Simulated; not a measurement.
Values are calculated unless marked as measured or tabulated.
Ionisation of the uranium ion U+, [Rn] 5f3 7s2, to U2+, [Rn] 5f4, under several functionals. Scalar-relativistic Kohn-Sham, spin-polarised, spherical densities, point nucleus; open shells are filled with parallel spins first (spin-orbit coupling, left out, can overturn this in heavy ions); a radial shooting solver on a logarithmic mesh with Libxc functionals.

functional                                      E(U+) (hartree)  Exc (hartree)  IE (eV)  -e(HOMO) (eV)  <r> HOMO (bohr)  IE error (eV)
SOGGA                                               -27971.3466      -464.1655   11.085          9.688            3.719         -0.515
exchange-only B88                                   -27975.1977      -467.8929   11.102          9.025            3.790         -0.498
PBEsol                                              -27972.0728      -464.8949   11.230          9.803            3.711         -0.370
LDA (Slater exchange, Perdew-Wang correlation)      -27964.9387      -457.8383   11.668          9.993            3.696         +0.068
RPBE                                                -27979.6416      -472.4184   11.113          9.652            3.744         -0.487
BLYP                                                -27980.1786      -472.9112   11.627          9.682            3.725         +0.027
PBE                                                 -27978.9089      -471.6800   11.283          9.747            3.727         -0.317
revPBE                                              -27979.4378      -472.2134   11.087          9.675            3.735         -0.513
exchange-only PBE                                   -27973.2456      -465.9515   11.284          9.014            3.808         -0.316
Wu-Cohen GGA                                        -27977.2484      -470.0199   11.183          9.806            3.702         -0.417

NIST Atomic Spectra Database: 11.6 eV (measured). Closest: BLYP. The Delta-SCF values span 0.58 eV, the total energies 15.24 hartree. The highest occupied level is 7s. Open shells are spherical and high-spin; term and fine-structure splittings are not resolved. Spin-orbit splitting is averaged out at the scalar-relativistic level.

Cost: 20 timed runs behind this needed 0.45 to 0.5 s of wall time each (median 0.47 s), on one thread (processor not recorded).
